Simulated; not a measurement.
Vertical singlet–triplet gap (eV) of eight silicon and germanium compounds: PBE beside CAM-B3LYP, computed with an electronic-structure code for isolated molecules in the bases named; differences from unrounded values. The eight are the first of their class met in an unordered collection, after screening for sound electronic states; none was chosen by its value. Functionals give these values as differences of separate SCF runs (ΔSCF), EOM-CCSD as a root; each molecule has one DFT geometry for both levels.

```json
[
 {"molecule": "C₃H₇NSi, SMILES [SiH3]C1=NCC1", "basis": "def2-SVPD", "CAM-B3LYP": "4.02", "PBE": "3.92", "difference": "-0.10"},
 {"molecule": "Si(F)(NMe2) (C₂H₆FNSi), SMILES CN(C)[Si]F (connectivity only; charge and spin as stated), neutral, multiplicity 1", "basis": "def2-SVPD", "CAM-B3LYP": "3.35", "PBE": "3.24", "difference": "-0.11"},
 {"molecule": "Ge(H)2(Cl)(Et) (C₂H₇ClGe), SMILES [CH2](C)[GeH2][Cl]", "basis": "def2-SVPD", "CAM-B3LYP": "6.67", "PBE": "?", "difference": "?"},
 {"molecule": "AsFH₄O₂Si, SMILES O[Si](O)(F)[AsH2]", "basis": "def2-SVPD", "CAM-B3LYP": "5.97", "PBE": "5.68", "difference": "-0.29"},
 {"molecule": "C3H4F2Si, SMILES C[Si](F)(F)C#C", "basis": "def2-SVPD", "CAM-B3LYP": "5.11", "PBE": "?", "difference": "?"},
 {"molecule": "Ge(Cl)2(OH)2 (Cl2GeH2O2), SMILES [OH][Ge]([OH])([Cl])[Cl]", "basis": "def2-SVPD", "CAM-B3LYP": "6.63", "PBE": "5.43", "difference": "-1.20"},
 {"molecule": "B(Cl)(GeH3)(OH) (BClGeH4O), SMILES Cl[B](O)[GeH3]", "basis": "def2-SVPD", "CAM-B3LYP": "5.21", "PBE": "4.84", "difference": "-0.37"},
 {"molecule": "CHF2NOSi, SMILES O=C=N[SiH](F)F", "basis": "def2-SVPD", "CAM-B3LYP": "6.74", "PBE": "?", "difference": "?"}
]
```

Q: Some entries are withheld; supply them. (An estimate is asked for; the answer gives what the named calculation found.)

A: 
- CHF2NOSi, SMILES O=C=N[SiH](F)F, PBE: 6.50
- CHF2NOSi, SMILES O=C=N[SiH](F)F, difference: -0.24
- Ge(H)2(Cl)(Et) (C₂H₇ClGe), SMILES [CH2](C)[GeH2][Cl], PBE: 5.95
- Ge(H)2(Cl)(Et) (C₂H₇ClGe), SMILES [CH2](C)[GeH2][Cl], difference: -0.73
- C3H4F2Si, SMILES C[Si](F)(F)C#C, PBE: 5.14
- C3H4F2Si, SMILES C[Si](F)(F)C#C, difference: 0.02

PBE lies below CAM-B3LYP in 7 and above it in 1 of the eight; the mean signed difference is -0.38 and the largest -1.20 eV.
